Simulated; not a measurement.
Geometry optimisation, DFT PBE, scalar-relativistic, plane waves, PAW.

Input file:

```yaml
crystal:
  lattice:
    - [5.048742, 0.0, 0.0]
    - [2.524371, 4.372339, 0.0]
    - [0.0, 0.0, 16.776426]
  atoms:
    - { symbol: H, position: [0.1666667, 0.1666667, 0.0596075] }
    - { symbol: H, position: [0.6666667, 0.1666667, 0.0596075] }
    - { symbol: H, position: [0.1666667, 0.6666667, 0.0596075] }
    - { symbol: H, position: [0.6666667, 0.6666667, 0.0596075] }
    - { symbol: C, position: [0.1666667, 0.1666667, 0.1251757] }
    - { symbol: C, position: [0.6666667, 0.1666667, 0.1251757] }
    - { symbol: C, position: [0.1666667, 0.6666667, 0.1251757] }
    - { symbol: C, position: [0.6666667, 0.6666667, 0.1251757] }
    - { symbol: C, position: [-0.1666667, 0.3333333, 0.1558905] }
    - { symbol: C, position: [0.3333333, 0.3333333, 0.1558905] }
    - { symbol: C, position: [-0.1666667, 0.8333333, 0.1558905] }
    - { symbol: C, position: [0.3333333, 0.8333333, 0.1558905] }
    - { symbol: C, position: [-0.1666667, 0.3333333, 0.248035] }
    - { symbol: C, position: [0.3333333, 0.3333333, 0.248035] }
    - { symbol: C, position: [-0.1666667, 0.8333333, 0.248035] }
    - { symbol: C, position: [0.3333333, 0.8333333, 0.248035] }
    - { symbol: C, position: [0.0, 0.0, 0.2787498] }
    - { symbol: C, position: [0.5, 0.0, 0.2787498] }
    - { symbol: C, position: [0.0, 0.5, 0.2787498] }
    - { symbol: C, position: [0.5, 0.5, 0.2787498] }
    - { symbol: H, position: [0.5, 0.0, 0.344318] }
    - { symbol: H, position: [0.0, 0.5, 0.344318] }
    - { symbol: H, position: [0.5, 0.5, 0.344318] }
basis:
  ecutwfc: 420.0
kpoints:
  mp_grid: { grid: [3, 3, 1] }
hamiltonian:
  xc: pbe
  pseudopotentials: { kind: paw, paw: { folder: soft_1 } }
scf:
  occupations: { method: fermi_dirac, width: 0.02 }
  lower_state_search: "off"
relax:
  f_tol: 0.08
  max_steps: 25
  adjacent_minimum: "off"
  constraints: [{ sites: [0, 1, 2, 3, 4, 5, 6, 7, 8, 9, 10, 11] }]
```

Launched with:

```bash
$ dft run input.yaml --threads 1 --pin off --max-ram 3072MiB --backend cpu --events-out ev --progress --plain --runs-dir out
```

Task: Where does it end, and by what steps?

Result: The forces met the threshold. Limits of this set-up: thin slab, slab without dipole correction, odd electron count without spin. After 3 steps the energy has fallen by 0.360 eV; C17 moved furthest, 0.13 Å.

```tsv
step	energy less start (eV)	largest force component (eV/Å)	accepted
0	0.0000	3.689	yes
1	-0.3099	0.948	yes
2	-0.3559	0.217	yes
3	-0.3599	0.026	yes
```

```xyz
23
Lattice="5.0487 0.0000 0.0000 2.5244 4.3723 0.0000 0.0000 0.0000 16.7764" Properties=species:S:1:pos:R:3
H 1.262 0.729 1.000
H 3.787 0.729 1.000
H 2.524 2.915 1.000
H 5.049 2.915 1.000
C 1.262 0.729 2.100
C 3.787 0.729 2.100
C 2.524 2.915 2.100
C 5.049 2.915 2.100
C 0.000 1.457 2.615
C 2.524 1.457 2.615
C 1.262 3.644 2.615
C 3.787 3.644 2.615
C 0.000 1.451 4.195
C 2.524 1.457 4.173
C 1.268 3.647 4.195
C 3.781 3.647 4.195
C 0.000 0.000 4.544
C 2.524 0.007 4.673
C 1.268 2.183 4.673
C 3.780 2.183 4.673
H 2.524 0.013 5.778
H 1.274 2.180 5.778
H 3.775 2.180 5.778
```

Time of the run: 29 s on 1 thread of Arm Neoverse V1, with other jobs on the host, peak memory 0.45 GiB.
